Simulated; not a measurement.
Reactions of C3H5IO, SMILES `CC1(I)CO1`.

Gas-phase electronic energies from the program, PBE0-D4/def2-TZVP geometries. CCSD(T)/CBS is the MP2 limit (def2-TZVPP, def2-QZVPP) plus CCSD(T) − MP2 in def2-TZVPP, frozen cores. This one scheme is used for every species, atoms too. For atomizations the MP2-based limit and the directly extrapolated one differ by several kJ/mol either way, and by 10 to 25 for some Ge, Se and Sn compounds, so smaller differences from it don't rank the levels. Functionals use def2-TZVPP. Open shells (•) are unrestricted, without spin–orbit coupling. Spin–orbit coupling would lower the free atoms: a little for C, O; strongly for I. def2 core potentials past Kr. Bonds to I are less sure, by a few kJ/mol each and by 10 to 20 or more in all where they break to atoms, as the def2 sets lack core-valence functions. One conformer a species, not always the lowest.

| reaction | CCSD(T)/CBS(def2) (kJ/mol) |
| --- | --- |
| `CC1(I)CO1` + HCl → `CC1(Cl)CO1` + HI | ? |
| `CC1(I)CO1` → `IC1CCO1` | -3 |
| `CC1(I)CO1` → `O/C=C/CI` | -58 |
| `CC1(I)CO1` → `IC1CO1` + `[CH2]` (triplet) | 460 |
| `CC1(I)CO1` + NH₃ → `CC1(N)CO1` + HI | 1 |
| `CC1(I)CO1` → 3 C• + 5 H• + I• + O• | 3799 |
| `CC1(I)CO1` + `SC1CCCC1` → `CSC1CCCC1` + `IC1CO1` | ? |
| `CC1(I)CO1` + HCl → `ClC1(I)CO1` + CH₄ | ? |
| `CC1(I)CO1` + H₂ → `IC1CO1` + CH₄ | -43 |
| `CC1(I)CO1` + `CO[SiH](O)Cl` → `CO[SiH](Cl)OC` + `IC1CO1` | 85 |

(1) Fill in the missing values. (An estimate is asked.)

Largest T1 diagnostic: 0.011, for `[CH2]` (triplet).

## Answers

(1) Computed: `CC1(I)CO1` + HCl → `CC1(Cl)CO1` + HI: +11.8 kJ/mol; `CC1(I)CO1` + `SC1CCCC1` → `CSC1CCCC1` + `IC1CO1`: +27.7 kJ/mol; `CC1(I)CO1` + HCl → `ClC1(I)CO1` + CH₄: +43.2 kJ/mol.

Wall times of runs on species here (2 to 19 atoms): PBE0-D4/def2-TZVPP single point (17 runs), 0.05 to 14 s each on 2 to 4 threads, plus one NVIDIA H100 GPU for 3 of the runs; PBE0-D4/def2-TZVP vibrational analysis (13 runs), 0.15 s to 3 min each on 2 to 4 threads, plus one NVIDIA H100 GPU for one of the runs. They ran on various AMD EPYC and Arm Neoverse processors (where recorded). Some hosts and some GPUs were shared, so the times are rough. The program was a development build.
